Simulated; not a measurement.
Results of a calculation; reference values are marked as such.
The technetium ion Tc2+, 41 electrons, occupied as [Kr] 4d5. Code: a radial shooting solver on a logarithmic mesh with Libxc functionals. Model: scalar-relativistic Kohn-Sham, TASK exchange with Perdew-Wang LDA correlation, spin-unpolarised, spherical densities, finite nucleus; meta-GGA in the generalised Kohn-Sham scheme; Fermi nuclear charge, rms radius 4.4112 fm.

Radial electron density D(r) = 4 pi r^2 rho(r):

```
   r/bohr * D(r) (the largest magnitude, 66.6, reaches the edge; | marks zero)
 0.005099 |           *
 0.006855 |                *
 0.009143 |                        *
  0.01229 |                                *
  0.01653 |                                        *
  0.02222 |                                            *
  0.02964 |                                           *
  0.03985 |                                       *
  0.05357 |                                      *
  0.07203 |                                             *
  0.09607 |                                                      *
   0.1292 |                                                   *
   0.1736 |                                      *
   0.2335 |                                   *
   0.3114 |                                          *
   0.4186 |                                   *
   0.5629 |                 *
   0.7567 |         *
    1.017 |          *
    1.357 |       *
    1.824 |  *
    2.453 |*
    3.298 *
    4.399 *
    5.914 *
```

D(r) has 4 maxima, at r = 0.0241, 0.107, 0.329, 0.985 bohr, and minima at 0.0483, 0.212, 0.788 bohr, inside which lie 2.03, 11.08, 29.10 electrons.

The run behind this took 0.12 s (wall time) on one thread (processor not recorded).
